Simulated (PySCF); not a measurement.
Substituent effects on chemical shifts

Parent skeleton `[NH:1]=[CH:2][CH2:3][C:4]#[C:5][SiH3:6]`; one hydrogen on atom 2 is replaced by X. Hydrogens on one atom are averaged.

Averaged over atoms made equivalent by symmetry, fast rotation or ring inversion, isolated molecule, relativity neglected, one conformer. GFN2-xTB geometry; σ from GIAO-PBE0/pcSseg-1; PySCF 2.14.0 with density-fitted response routines.

δ = σ(ref) − σ, references computed at the same level: 15N (σ = 267.73 ppm) vs NH3; TMS for 13C (σ = 186.93 ppm) and 29Si (σ = 349.16 ppm) and 1H (σ = 31.72 ppm).

Problem. Order these by the shift of H(C3), most shielded first.
A. X = cPr
B. X = CCl3
C. X = CH2SiH3
D. X = CONH2

Solution. A (3.28 ppm), C (3.41 ppm), D (3.59 ppm), B (3.87 ppm).

Problem. Order these by the shift of C4, most shielded first.
A. X = CHF2
B. X = CCl3
C. X = CH2SiH3

Solution. B (110.2 ppm), A (112.2 ppm), C (116.2 ppm).

Experimental scales use liquid or dissolved standards, which lie at an offset from isolated NH3 (liquid NH3: subtract about 20 ppm). Unscaled 15N shifts of sp2 nitrogen come out 20 to 40 ppm too high even then.

Time and hardware: 8 timed runs behind this (PBE0/pcSseg-1 NMR shielding; inputs of 16 to 20 atoms) needed 30 to 59 s of wall time each (median 36 s), on one thread of Arm Neoverse V1 or Arm Neoverse V2. The hosts were shared with other jobs.
